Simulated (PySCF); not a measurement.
Results of a calculation; reference values are marked as such.
SiGe2H8NO

SiGe2H8NO is a small molecule (built as: Ge site whose three back bonds go to SiH3, OGeH3, H; end group NH), neutral, doublet. The structure, one conformer, was relaxed in the gas phase by PBE0-D3(BJ)/def2-SVP. No frequency run checks that it is a minimum.

SMILES: [NH][GeH]([SiH3])[O][GeH3]

```xyz
13

Ge   -0.265    0.590   -0.844
Si   -0.674    1.931    1.098
O    -0.827   -1.057   -0.514
Ge    0.183   -2.443   -0.015
N     1.573    0.440   -1.052
H    -0.977    1.067   -2.130
H    -0.115    3.303    0.895
H    -0.002    1.291    2.267
H    -2.143    2.029    1.351
H     1.037   -2.920   -1.203
H     1.072   -2.038    1.176
H    -0.828   -3.523    0.403
H     1.976    1.313   -1.425
```
Atom numbers follow the order of the file, from 1.

EPR values by unrestricted B3LYP, IGLO-III on N O Si, def2-TZVP-core on Ge, pcH-1 on H (-core: s and p functions uncontracted, three tight s functions added).

Question: Predict g and the largest hyperfine couplings. Where does the spin sit?

Answer: g = 2.0025, 2.0039, 2.0091. The spin sits on N5 (99 %, bonded to 1 Ge + 1 H) by Mulliken populations.
```csv
atom,isotope,isotropic (MHz),"dipolar, principal values (MHz)"
N5,14N,26.8,"-41.2, -39.8, 81.0"
H13,1H,-55.3,"-50.0, -8.5, 58.5"
H6,1H,72.8,"-2.8, -2.5, 5.3"
Si2,29Si,-52.4,"-13.9, 6.7, 7.2"
Ge1,73Ge,19.6,"-0.9, -0.3, 1.1"
H9,1H,18.1,"-1.4, -0.5, 1.9"
```

Question: How do the isotropic couplings move with BHandHLYP?

Answer: N5 26.8 to 36.7 MHz, H13 -55.3 to -65.1 MHz, H6 72.8 to 56.9 MHz, Si2 -52.4 to -44.1 MHz.

Hyperfine couplings lack scalar relativity, which matters from Cu on.

Run times: of two timed runs behind this (inputs of 13 atoms), the shorter needed 8.6 min of wall time and the longer 9.2 min, on one thread of Arm Neoverse V1. The hosts were shared with other jobs, which can slow a run.
